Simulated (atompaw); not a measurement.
**PBE PAW (atompaw) dataset for oxygen, scalar-relativistic all-electron reference.**

atompaw 4.2.0.5 was run on this input:

```
O 8
GGA-PBE scalarrelativistic loggrid 1500 logderivrange -4 5 226
2 2 0 0 0 0
2 1 4
0 0 0
c
v
v
2
1.65 1.45 1.20 1.10
y
-0.8
n
y
0.7
n
y
0.25
n
bloechl sinc
bessel
PWSCFOUT
UPFDX 0.0125d0 UPFXMIN -7.d0 UPFZMESH 8.d0
END
```

Command:

```bash
atompaw < O.input > O.log
```

The program printed (summary file):

```
Completed calculations for O (AE)

 Exchange-correlation type: GGA, Perdew-Burke-Ernzerhof

 Radial integration grid is logarithmic
 r0 =   9.4606701E-04 h =   7.5685361E-03   n =      1500 rmax =   8.0000000E+01

 Scalar relativistic calculation

 AEatom converged in  28 iterations
   nz     =   8.00
   delta  =       2.962202216006E-17

 All Electron Orbital energies:
  n  l      occupancy      energy
  1  0      2.0000000E+00 -3.7829545E+01
  2  0      2.0000000E+00 -1.7611442E+00
  2  1      4.0000000E+00 -6.6373865E-01

 Total energy
   Total                    :     -150.00366852631441

 ---
 Completed calculations for O (SC)

 Exchange-correlation type: GGA, Perdew-Burke-Ernzerhof

 Radial integration grid is logarithmic
 r0 =   9.4606701E-04 h =   7.5685361E-03   n =      1500 rmax =   8.0000000E+01

 Scalar relativistic calculation

 SCatom converged in   1 iterations
   nz     =   8.00
   delta  =       8.520253247151E-18

 Valence Electron Orbital energies:
  n  l      occupancy      energy
   2  0      2.0000000E+00 -1.7611442E+00
   2  1      4.0000000E+00 -6.6373865E-01

 Total energy
   Total                    :     -150.00366852752822
   Valence                  :      -41.15661530367223

 PAW parameters:
       lmax =            2
         rc =    1.6592703692682738
        irc =          988
   rc_shape =    1.4588297347158734
    rc_vloc =    1.2071788000752761
    rc_core =    1.1022892141817053
   Vloc: truncated form - Vps(r)=A.sin(qr)/r for r<rc
   Projector type: Bloechl + Gram-Schmidt ortho.
   Sinc^2 compensation charge shape zeroed at   1.4588E+00

 Number of basis functions     5
 No.   n  nodes  l      Energy         Cp coeff         Occ
  1    2    1    0   -0.1761144E+01  0.3487519E+00  0.2000000E+01
  2  999    2    0   -0.8000000E+00  0.2729128E+02  0.0000000E+00
  3    2    0    1   -0.6637386E+00  0.7708756E+01  0.4000000E+01
  4  999    1    1    0.7000000E+00  0.9506463E+01  0.0000000E+00
  5  999    0    2    0.2500000E+00  0.1914527E+01  0.0000000E+00

 Eigenvalues of overlap operator (in the basis of projectors):
    1        3.12330959E-03
    2        2.83683615E-02
    3        4.00032850E-01
    4        5.32463621E+00
    5        1.22444023E+01

 Orbital leakage outside PAW augmentation regions
   orb  is_core?  %out_of_sphere
   1 0    T           0.00
   2 0    F          14.77
   2 1    F          23.37

 Summary of PAW energies
   Total valence energy     :    -41.15662829760582
   Smooth energy            :     15.33377519680804
   One center               :    -56.49040349441386
   Smooth kinetic           :     14.07039810319574
   Vloc energy              :      1.89007946563590
   Smooth exch-corr         :     -5.42547956862462
   One-center xc            :    -11.12466922179878
```

The run took about 1.3 s on one core of a shared server CPU.
